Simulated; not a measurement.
Bonds to the group Y in adamantane-like cage (HSn)3(YSn)S6. Gas-phase values, no solvent. Each species was relaxed from one start; no search for lower structures was made at this level. In the def2 sets, heavy atoms carry core potentials. Strings in code marks are SMILES.

The LUMO from two functionals at the same geometries (PBE0-D3(BJ)/def2-SVP), both: PBE-D3(BJ)/def2-SVP and B3LYP-D3(BJ)/def2-SVP. B3LYP has the VWN-RPA correlation part, as in Gaussian.

```json
[
 {"species": "Y = methyl (adamantane-like cage (HSn)3(methylSn)S6)", "PBE-D3(BJ)/def2-SVP (eV)": "-2.67"},
 {"species": "Y = isopropyl", "PBE-D3(BJ)/def2-SVP (eV)": "-2.64"},
 {"species": "Y = n-butyl (adamantane-like cage (HSn)3(n-butylSn)S6)", "PBE-D3(BJ)/def2-SVP (eV)": "-2.64"},
 {"species": "Y = vinyl (adamantane-like cage (HSn)3(vinylSn)S6)", "PBE-D3(BJ)/def2-SVP (eV)": "-2.72"},
 {"species": "Y = allyl (adamantane-like cage (HSn)3(allylSn)S6)", "PBE-D3(BJ)/def2-SVP (eV)": "-2.72"},
 {"species": "Y = benzyl (adamantane-like cage (HSn)3(benzylSn)S6)", "PBE-D3(BJ)/def2-SVP (eV)": "-2.70"}
]
```

### Question
What does B3LYP-D3(BJ)/def2-SVP give for each?

### Answer

- Y = methyl (adamantane-like cage (HSn)3(methylSn)S6): -2.06
- Y = isopropyl: -2.03
- Y = n-butyl (adamantane-like cage (HSn)3(n-butylSn)S6): -2.03
- Y = vinyl (adamantane-like cage (HSn)3(vinylSn)S6): -2.10
- Y = allyl (adamantane-like cage (HSn)3(allylSn)S6): -2.11
- Y = benzyl (adamantane-like cage (HSn)3(benzylSn)S6): -2.09
Over these rows, drawn at random from the members with no instability flagged (it was tested for open shells, ions and some series alone), PBE minus B3LYP-D3(BJ): mean -0.61 eV, from -0.61 eV to -0.61 eV.
